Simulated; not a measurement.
Computed with an electronic-structure code on PBE0-D4/def2-TZVP structures; ΔE is electronic, products minus reactants. CBS: MP2 limit from def2 TZ/QZ plus the TZ coupled-cluster correction, frozen cores. Functionals use def2-TZVPP. One conformer a species, not always the lowest.

Reaction (ligand exchange at a B–C bond): `BC([SiH3])C#C` + `OC(F)Cl` → `BOC(F)Cl` + `C#CC[SiH3]`

CCSD(T)/CBS gives -1.08 eV.

(1) Another level gave -1.13 eV. Which?
A. SCS-MP2/def2-TZVPP
B. MP2/def2-TZVPP
C. PBE-D4/def2-TZVPP
D. HF/def2-TZVPP

Largest T1 diagnostic among the species: 0.013.

Answers

(1) A. SCS-MP2/def2-TZVPP -1.13, MP2/def2-TZVPP -1.08, PBE-D4 -1.00, HF/def2-TZVPP -1.25 eV.

In def2-TZVPP, CCSD(T) changes the Hartree–Fock value by +0.14 eV (the triples alone add +0.02 eV) and MP2 changes it by +0.17 eV. The D4 term adds +0.04 eV with B3LYP and +0.02 eV with PBE0; it sums over pairs of atoms, weighted by their polarisabilities, and B3LYP, whose exchange is more repulsive, gets the larger term.

B3LYP here is the variant with VWN-RPA as its local correlation; programs differ in this.

CCSD(T)/CBS has its own doubt, a few kJ/mol and more with outer-core shells, so smaller differences from it don't rank the levels.

Wall times of runs on species here (6 to 12 atoms): PBE-D4/def2-TZVPP single point (4 runs), 1 to 3.5 s each on 2 to 4 threads; PBE0-D4/def2-TZVP vibrational analysis (3 runs), 47 s to 2.7 min each on 2 threads. They ran on various AMD EPYC and Arm Neoverse processors. The hosts were shared, so the times are rough. The program was a development build.
